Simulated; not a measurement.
```yaml
crystal:
  periodic: [false, false, false]
  atoms:
    - {symbol: C, position_ang: [-0.307957, 0.144676, 1.747129]}
    - {symbol: C, position_ang: [0.426867, -0.861846, 0.756163]}
    - {symbol: Si, position_ang: [-0.071259, -0.868114, -0.912443]}
    - {symbol: Cl, position_ang: [-2.235326, -1.433601, -0.978378]}
    - {symbol: In, position_ang: [0.369089, 1.318245, -2.199787]}
    - {symbol: H, position_ang: [-1.476116, 0.318248, 1.600530]}
    - {symbol: H, position_ang: [-0.022840, 1.327926, 1.332218]}
    - {symbol: H, position_ang: [-0.011637, 0.200028, 2.796717]}
    - {symbol: H, position_ang: [0.325899, -1.899293, 1.477463]}
    - {symbol: H, position_ang: [1.465787, -0.537788, 0.928820]}
    - {symbol: H, position_ang: [0.651512, -2.031506, -1.388660]}
    - {symbol: H, position_ang: [1.689758, 1.668930, -3.005152]}
    - {symbol: H, position_ang: [-1.089092, 2.499668, -2.339281]}
basis:
  gaussian: {orbitals: cc-pVTZ-PP, fitting: {mean_field: cc-pVTZ-jkfit}, point_charges: [{charge: 0.50, position_ang: [5.309, 0.810, -0.219]}]}
hamiltonian: {xc: {name: CAM-B3LYP}, dispersion: d4}
accuracy: high
output: {forces: true}
```

```sh
$ dft run in.yaml --threads 2 --pin off --events-out ev --progress --plain --max-ram 22528MiB --backend cpu
```

Output, abridged:

```
Functional definition: CAM-B3LYP
Error: <dir> the basis set cc-pVTZ-PP has no functions for C
```

In this input the basis set is misnamed or doesn't suit the job. The program refused the input.
